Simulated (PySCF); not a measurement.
Lowest triplet excitation (TDA) (eV) of eight silicon and germanium compounds: TDA-PBE beside TDA-PBE0, computed with PySCF for isolated molecules in the bases named; differences from unrounded values. The eight are the first of their class met in an unordered collection, after screening for sound electronic states; none was chosen by its value. Each molecule has one DFT geometry for both levels.

```csv
molecule,basis,TDA-PBE0,TDA-PBE,difference
"N-dimethylsilylethanamine (C4H13NSi), SMILES CCN[SiH](C)C",def2-SVPD,5.61,4.88,-0.73
"C₂H₁₁NSi₃, SMILES N1([SiH2]CC[SiH2]1)[SiH3]",def2-SVPD,5.67,5.07,-0.60
"BrH5N2OSi, SMILES N[Si](N)(O)Br",def2-SVPD,6.37,5.56,-0.82
"C₂H₉FOSi₂, SMILES OCC[SiH2][SiH2]F",def2-SVPD,5.84,5.41,-0.43
"C2H9FSi2, SMILES C([Si@@H](C)F)[SiH3]",def2-SVPD,7.49,6.87,-0.63
"Si(H)(F)(vinyl)(OH) (C2H5FOSi), SMILES [SiH](C=C)(O)F",def2-SVPD,4.16,4.31,0.15
"CH9FOSi3, SMILES [Si@H](F)(O[SiH2]C)[SiH3]",def2-SVPD,5.77,5.41,-0.35
"CH₇FOSi₂, SMILES O[Si@@H](F)C[SiH3]",def2-SVPD,7.45,6.67,-0.78
```

TDA-PBE lies below TDA-PBE0 in 7 and above it in 1 of the eight; the mean signed difference is -0.52 and the largest -0.82 eV.
